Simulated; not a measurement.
Consider the substitution at a C–O bond: `C[O][Sn]([F])([F])[O]C` + `[OH][SnH]([OH])[Br]` → `C[O][SnH]([OH])[Br]` + `C[O][Sn]([OH])([F])[F]`.

Calculated with an electronic-structure code (gas phase, PBE0-D4/def2-TZVP geometries, no zero-point term in ΔE). CBS: MP2 limit from def2 TZ/QZ plus the TZ coupled-cluster correction, frozen cores. DFT in def2-TZVPP. B3LYP here is the variant with VWN-RPA as its local correlation; programs differ in this. Elements past krypton have def2 core potentials. For Br, Sn outer-core shells are correlated without core-valence functions, which leaves a few kJ/mol of doubt a bond. Scalar relativity is left out up to krypton. Each species was taken in one conformer, which may not be the lowest.

| level | ΔE (kJ/mol) | difference from CCSD(T)/CBS |
| --- | --- | --- |
| r2SCAN-D4 | -1.5 | 1.2 |
| B3LYP-D4 | -1.9 | 0.8 |
| ωB97M-V | -2.3 | 0.4 |
| B3LYP | -0.6 | 2.1 |
| HF/def2-TZVPP | -1.1 | 1.6 |
| CCSD/def2-TZVPP | -2.6 | 0.1 |
| CCSD(T)/def2-TZVPP | -2.7 | 0.0 |
| HF/def2-QZVPP | -1.1 | 1.6 |
| HF/CBS(def2) | -1.1 | 1.6 |
| MP2/CBS(def2) | -3.4 | -0.7 |
| CCSD(T)/CBS | -2.7 | 0 |

Largest T1 diagnostic among the species: 0.015.

CCSD(T)/CBS has its own doubt, a few kJ/mol and more with outer-core shells, so smaller differences from it don't rank the levels.

Wall-clock times of runs on species here (7 to 13 atoms): PBE0-D4/def2-TZVPP single point (4 runs), 3.7 to 7 s each on 2 threads, plus one NVIDIA H100 GPU for one of the runs; PBE0-D4/def2-TZVP vibrational analysis (3 runs), 82 s to 2.5 min each on one NVIDIA H100 GPU, with 2 threads. The processor was AMD EPYC 7R13. The hosts and some GPUs were shared, so the times are rough. The program was a development build.
